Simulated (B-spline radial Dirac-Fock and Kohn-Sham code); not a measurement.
Form factor and incoherent scattering function of Fm⁵⁵⁺

System: Fm⁵⁵⁺, [Kr] 4d9.

Level of theory: Dirac-Fock orbitals of the configuration average with a finite nucleus; a radial B-spline solver. f₀ is the Fourier transform of the spherical electron density, S the Waller-Hartree incoherent function, and s = sin θ/λ. The electron scattering factor follows from the Mott-Bethe formula f_e = 0.023934 Å⁻¹·(Z − f₀)/s².

| s (Å⁻¹) | f₀ | S | f_e (Å) |
| --- | --- | --- | --- |
| 0 | 45.000 | 0.000 | – |
| 0.05 | 44.966 | 0.028 | 526.875 |
| 0.1 | 44.863 | 0.113 | 131.964 |
| 0.15 | 44.694 | 0.254 | 58.831 |
| 0.2 | 44.458 | 0.448 | 33.234 |
| 0.25 | 44.157 | 0.694 | 21.385 |
| 0.3 | 43.794 | 0.988 | 14.947 |
| 0.35 | 43.371 | 1.328 | 11.064 |
| 0.4 | 42.891 | 1.711 | 8.543 |
| 0.45 | 42.358 | 2.131 | 6.813 |
| 0.5 | 41.774 | 2.585 | 5.574 |
| 0.6 | 40.472 | 3.578 | 3.958 |
| 0.7 | 39.018 | 4.656 | 2.979 |
| 0.8 | 37.448 | 5.787 | 2.339 |
| 0.9 | 35.797 | 6.943 | 1.897 |
| 1 | 34.102 | 8.103 | 1.577 |
| 1.1 | 32.394 | 9.249 | 1.337 |
| 1.2 | 30.704 | 10.372 | 1.152 |
| 1.4 | 27.477 | 12.522 | 0.886 |
| 1.6 | 24.575 | 14.541 | 0.705 |
| 1.8 | 22.079 | 16.440 | 0.576 |
| 2 | 20.002 | 18.229 | 0.479 |
| 2.5 | 16.352 | 22.206 | 0.320 |
| 3 | 14.028 | 25.398 | 0.229 |
| 3.5 | 12.173 | 27.879 | 0.172 |
| 4 | 10.463 | 29.861 | 0.134 |
| 5 | 7.616 | 32.959 | 0.088 |
| 6 | 5.883 | 35.326 | 0.063 |

f₀ starts at the number of electrons, 45, and has fallen to half at s ≈ 1.77 Å⁻¹. The sum of ⟨r²⟩ over the electrons is 1.858 bohr². For an ion f_e diverges as s goes to zero, because of the net charge.

Values without a named source are computed, but for edge energies of neutral atoms, which are taken from tables.
